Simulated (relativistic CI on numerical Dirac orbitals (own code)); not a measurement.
**Electric-dipole lines of Es⁸⁰⁺**

These numbers are calculated, not measured: Dirac-Coulomb-Breit CI, KLI orbitals optimised for each configuration, model QED, unscaled Slater integrals (own radial code, finite nucleus).

Configurations in the expansion (outside the closed core [Ne]): 3s²3p⁶3d, 3s²3p⁵3d², 3s3p⁶3d², 3s²3p⁶4s, 3s²3p⁶4p, 3s²3p⁶4d, 3s²3p⁵3d4s, 3s²3p⁶4f, 3s²3p⁵3d4p, 3s²3p⁵3d4d, 3s²3p⁵3d4f, 3s3p⁶3d4s, 3s²3p⁶5s, 3s3p⁶3d4p, 3s²3p⁶5p, 3p⁶3d²4p, 3s²3p⁶5d, 3s²3p⁶5f, 3s²3p⁶5g, 3s3p⁶3d4d, 3s3p⁶3d4f, 3p⁶3d³, 3p⁵3d⁴, 3p⁵3d³4s, 3p⁶3d²4s, 3p⁵3d²4s², 3p⁶3d²4d, 3p⁵3d³4d, 3p⁵3d²4s4d. Double excitations out of closed p, d and f shells are left out; levels of such configurations are missing from the list, as are those of other unlisted configurations, and high levels can miss mixing partners. These lack a partner that the ground configuration has and come out too high: 3s²3p⁵3d4p, 3s²3p⁵3d4f.

```
λ vac (Å)                   Lower                    Upper   A (s⁻¹)        gf  Branching (%)
   2.2550      3s²3p⁶3d ²D5/2 [2]  3s²3p⁵3d4d ²F°7/2 [328]  4.92e+14  3.00e+00           99.8
   2.2551      3s²3p⁶3d ²D3/2 [1]  3s²3p⁵3d4d ²D°3/2 [214]  5.22e+14  1.59e+00           99.8
   2.2554      3s²3p⁶3d ²D3/2 [1]  3s²3p⁵3d4d ²F°5/2 [212]  6.13e+14  2.80e+00           99.8
   2.2557      3s²3p⁶3d ²D5/2 [2]  3s²3p⁵3d4d ²P°3/2 [326]  6.54e+14  2.00e+00           99.8
   2.2606      3s²3p⁶3d ²D5/2 [2]  3s²3p⁵3d4d ²D°5/2 [318]  3.79e+14  1.74e+00           99.7
   2.3529      3s²3p⁶3d ²D3/2 [1]    3s²3p⁶4f ²F°5/2 [143]  7.01e+14  3.49e+00           93.5
   2.3530    3s²3p⁵3d² ⁴D°3/2 [3]   3s²3p⁵3d4f ⁴F5/2 [247]  5.44e+14  2.71e+00           50.9
   2.3538    3s²3p⁵3d² ⁴F°5/2 [5]   3s²3p⁵3d4f ⁴G7/2 [250]  8.91e+14  5.92e+00           75.9
   2.3550    3s²3p⁵3d² ⁴G°9/2 [9]   3s²3p⁵3d4f ⁴G9/2 [352]  3.22e+14  2.68e+00           41.4
   2.3553    3s²3p⁵3d² ²G°7/2 [6]   3s²3p⁵3d4f ²H9/2 [249]  1.12e+15  9.35e+00           96.1
   2.3559    3s²3p⁵3d² ⁴D°1/2 [4]   3s²3p⁵3d4f ⁴F3/2 [248]  9.27e+14  3.09e+00           81.4
   2.3561    3s²3p⁵3d² ⁴G°9/2 [9]  3s²3p⁵3d4f ²H11/2 [350]  5.58e+14  5.57e+00           71.5
   2.3575    3s²3p⁵3d² ⁴F°5/2 [5]   3s²3p⁵3d4f ⁴F5/2 [247]  3.72e+14  1.86e+00           34.8
   2.3578    3s²3p⁵3d² ⁴D°3/2 [3]   3s²3p⁵3d4f ²D5/2 [243]  3.11e+14  1.56e+00           58.3
   2.3586   3s²3p⁵3d² ²G°7/2 [14]   3s²3p⁵3d4f ²H9/2 [356]  5.72e+14  4.77e+00           73.5
   2.3589   3s²3p⁵3d² ²F°5/2 [21]   3s²3p⁵3d4f ²G7/2 [379]  7.62e+14  5.08e+00           94.6
   2.3595    3s²3p⁵3d² ²G°7/2 [6]   3s²3p⁵3d4f ²F7/2 [246]  2.81e+14  1.87e+00           63.9
   2.3601   3s²3p⁵3d² ²F°7/2 [16]   3s²3p⁵3d4f ⁴G9/2 [361]  5.73e+14  4.78e+00           73.9
   2.3603  3s²3p⁵3d² ²H°11/2 [12]  3s²3p⁵3d4f ²I13/2 [353]  8.03e+14  9.39e+00           99.8
   2.3604   3s²3p⁵3d² ²G°9/2 [18]  3s²3p⁵3d4f ²H11/2 [362]  5.96e+14  5.97e+00           89.1
   2.3655    3s²3p⁵3d² ²P°3/2 [7]   3s²3p⁵3d4f ²P3/2 [253]  7.36e+14  2.47e+00           88.8
   2.3661    3s²3p⁵3d² ²P°3/2 [7]   3s²3p⁵3d4f ²D5/2 [252]  6.70e+14  3.37e+00           76.1
   2.4649  3s²3p⁵3d² ⁴G°11/2 [23]  3s²3p⁵3d4f ⁴H13/2 [378]  8.09e+14  1.03e+01           99.1
   2.4667   3s²3p⁵3d² ²F°7/2 [28]   3s²3p⁵3d4f ²G9/2 [395]  5.75e+14  5.24e+00           86.2
   2.4672   3s²3p⁵3d² ⁴F°9/2 [25]  3s²3p⁵3d4f ⁴G11/2 [381]  1.19e+15  1.30e+01           95.4
   2.4702  3s²3p⁵3d² ⁴G°11/2 [23]  3s²3p⁵3d4f ⁴H13/2 [372]  4.42e+14  5.66e+00           98.3
   2.4708      3s²3p⁶3d ²D5/2 [2]    3s²3p⁶4f ²F°7/2 [144]  7.26e+14  5.31e+00          100.0
   2.4727   3s²3p⁵3d² ²D°5/2 [24]   3s²3p⁵3d4f ²F7/2 [375]  7.23e+14  5.30e+00           86.4
   2.4736    3s²3p⁵3d² ⁴G°9/2 [9]  3s²3p⁵3d4f ²H11/2 [262]  6.02e+14  6.63e+00           89.1
   2.4759   3s²3p⁵3d² ⁴F°7/2 [10]   3s²3p⁵3d4f ⁴F9/2 [263]  5.59e+14  5.14e+00           82.3
   2.4764   3s²3p⁵3d² ⁴D°3/2 [11]   3s²3p⁵3d4f ²F5/2 [267]  5.15e+14  2.84e+00           73.4
   2.4768    3s²3p⁵3d² ⁴D°5/2 [8]   3s²3p⁵3d4f ⁴D7/2 [257]  6.41e+14  4.71e+00           93.6
   2.4769   3s²3p⁵3d² ²F°7/2 [26]   3s²3p⁵3d4f ²G9/2 [376]  7.70e+14  7.08e+00           90.7
   2.4776   3s²3p⁵3d² ²D°5/2 [30]   3s²3p⁵3d4f ²F7/2 [397]  9.80e+14  7.22e+00           97.8
   2.4777   3s²3p⁵3d² ²G°7/2 [14]   3s²3p⁵3d4f ²G9/2 [268]  3.70e+14  3.40e+00           54.6
   2.4777   3s²3p⁵3d² ⁴P°5/2 [13]   3s²3p⁵3d4f ⁴D7/2 [266]  5.00e+14  3.68e+00           72.4
   2.4785  3s²3p⁵3d² ²H°11/2 [12]  3s²3p⁵3d4f ²I13/2 [265]  6.01e+14  7.74e+00          100.0
   2.4818   3s²3p⁵3d² ²F°7/2 [16]   3s²3p⁵3d4f ²H9/2 [275]  5.34e+14  4.93e+00           84.9
   2.4827   3s²3p⁵3d² ²G°9/2 [18]  3s²3p⁵3d4f ²H11/2 [278]  5.66e+14  6.28e+00           93.1
   6.4604      3s²3p⁶3d ²D3/2 [1]    3s²3p⁵3d² ²D°3/2 [34]  6.75e+13  1.69e+00           99.9
   6.5057      3s²3p⁶3d ²D5/2 [2]    3s²3p⁵3d² ²F°7/2 [41]  4.07e+13  2.06e+00           99.9
   6.5252      3s²3p⁶3d ²D5/2 [2]    3s²3p⁵3d² ²D°5/2 [40]  4.33e+13  1.66e+00           99.9
   6.7332  3s²3p⁵3d² ²H°11/2 [12]      3s3p⁶3d² ²G9/2 [54]  4.26e+13  2.90e+00           60.9
   6.7521    3s²3p⁵3d² ²G°7/2 [6]      3s3p⁶3d² ⁴F5/2 [44]  4.69e+13  1.92e+00           66.6
   16.566      3s²3p⁶3d ²D5/2 [2]    3s²3p⁵3d² ²D°5/2 [30]  5.40e+12  1.33e+00           99.5
```

Terms are leading LS components. Brackets give the number of a level in order of energy, since labels repeat. The list gives strong lines, with weight on those to low levels, without lines whose two gauges differ by over a factor of 2.5, among the lowest 400 of 2758 levels, so that lines to higher ones, which can be the strongest, are missing. Levels whose partners in the same complex of configurations lie outside the list can be far off, and so can their lines. Rates are taken at the computed energies, electric ones in the length gauge.

At this charge energies of transitions that change n are usually good to better than 1 %, and those within a shell (Δn = 0) to a few per cent.

LS names give the leading component of a level, which can be under half, so a name can repeat, a term be missing and a line seem to break the LS rules.

Run time: the calculation behind this took 3.3 s of wall time on one thread of Intel Xeon Platinum 8375C (Ice Lake). The host was shared, so the time is rough.
